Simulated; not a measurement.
Reactions of CH6BClSi (`B[SiH2]CCl`).

Calculated with an electronic-structure code (gas phase, PBE0-D4/def2-TZVP geometries, no zero-point term in ΔE). CCSD(T)/CBS is the MP2 limit (def2-TZVPP, def2-QZVPP) plus CCSD(T) − MP2 in def2-TZVPP, frozen cores. This one scheme is used for every species. Double bonds are as drawn, so ΔE can hold a change between cis and trans. One conformer a species, not always the lowest. Close contacts that the SMILES don't draw, and that count in the energies: Cl···B 2.22 Å in `B[SiH2]CCl`.

```tsv
reaction	CCSD/CBS(def2) (eV)
`B[SiH2]CCl` + `B[CH2][AlH][CH3]` → `B[SiH2]B` + `[CH3][AlH][CH2]CCl`	0.86
`B[SiH2]CCl` + `O[SiH3]` → `B[SiH2][SiH2]O` + `CCl`	-0.17
`B[SiH2]CCl` + H₂ → `B[SiH2]C` + HCl	-1.07
`B[SiH2]CCl` + `BN[SiH2]F` → `B[SiH2]N[SiH2]F` + `BCCl`	0.74
`B[SiH2]CCl` + `C/C(Cl)=C/F` → `B/C(C)=C/F` + `ClC[SiH2]Cl`	-2.40
`B[SiH2]CCl` + PH₃ → `P[SiH2]CCl` + BH₃	-0.46
`B[SiH2]CCl` + SiH₄ → `[SiH3][SiH2]CCl` + BH₃	-0.22
`B[SiH2]CCl` + `OCCCS` → `B[SiH2]CS` + `OCCCCl`	-0.14
`B[SiH2]CCl` + `C[SiH2]O[SiH3]` → `[SiH3][SiH2]CCl` + `BO[SiH2]C`	-0.63
`B[SiH2]CCl` + `C[SiH](N)[SiH2]N` → `B[SiH2][SiH](C)N` + `N[SiH2]CCl`	-0.29
```

Q: Give the CCSD(T)/CBS values in the same order. (Best estimate.)

A: The calculation gave: 0.94, -0.12, -0.95, 0.80, -2.32, -0.41, -0.16, -0.07, -0.60, -0.24 eV.

Largest T1 diagnostic: 0.015, for `B[SiH2]B`.

Wall times of runs on species here: CCSD(T)/def2-TZVPP single point (29 runs), 0.1 s to 10 min each. They ran on 2 to 4 threads of various AMD EPYC, Arm Neoverse and Intel Xeon processors (where recorded), plus one NVIDIA H100 GPU for 3 of the runs. Some shared hosts and GPUs; development build.
